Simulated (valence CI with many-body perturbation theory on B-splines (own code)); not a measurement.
## Level structure of Lv CXII

Computed by configuration interaction combined with many-body perturbation theory (CI+MBPT): three valence electrons over a frozen Dirac-Fock core [He], radial functions for each j: 11 s, 11 p, 9 d, 7 f, 5 g, 2 h, 1 i, with the one-electron correlation potential Σ1 (screened to all orders), the two-electron term Σ2, the three-electron term Σ3, Breit, model QED; selected single and double excitations, second order for the rest (own B-spline code, finite nucleus).

No measured spectrum was set against this ion. As an estimate, large intervals hold to a few tenths of a per cent, small ones and those within an open d or f shell to about a per cent. The start configuration was taken from a lighter ion of the sequence.

Levels 91 to 99 of 99, with energies above the lowest level, (2s^2 2p1/2) J=1/2. "Leading %" is the weight of the configuration and term that name the level; weights of strongly mixed levels are sums over their largest components and can fall short. In the jj column 3d3/2^4 stands for four electrons in 3d with j = 3/2. Lifetimes count E1, E2, E3, M1 and M2 decay at the calculated energies, and are blank where another channel may lead or the interval is too uncertain; long ones can be off by a factor of two.

```
No.  Configuration  Term    J  E (× 10³ cm⁻¹)  Leading %      g  Lifetime                 Leading jj
 91       2s 2p 3p    2D  3/2          397500         56  0.926    210 as      2s 2p3/2 3p1/2 (94 %)
 92         2p2 3s    4P  3/2          398300         88  1.581    323 as      2p1/2 2p3/2 3s (98 %)
 93         2p2 3s    2D  5/2          398340         65  1.234    304 as      2p1/2 2p3/2 3s (98 %)
 94         2p2 3s    2P  1/2          398510         61  1.247    190 as      2p1/2 2p3/2 3s (92 %)
 95         2p2 3s    2D  3/2          398520         59  0.886    200 as      2p1/2 2p3/2 3s (95 %)
 96         2p2 3p   4P°  1/2          398730         50  1.691    114 as  2p1/2 2p3/2 3p1/2 (100 %)
 97         2p2 3p   4D°  3/2          398730         51  1.058    114 as  2p1/2 2p3/2 3p1/2 (100 %)
 98         2p2 3p   2F°  5/2          398740         52  0.967    114 as  2p1/2 2p3/2 3p1/2 (100 %)
 99         2p2 3p   2P°  3/2          400000         44  1.239    112 as   2p1/2 2p3/2 3p1/2 (98 %)
```

Run time: the calculation behind this took 1.8 min on one thread of Arm Neoverse V1. The host was shared with other jobs, which can slow a run.
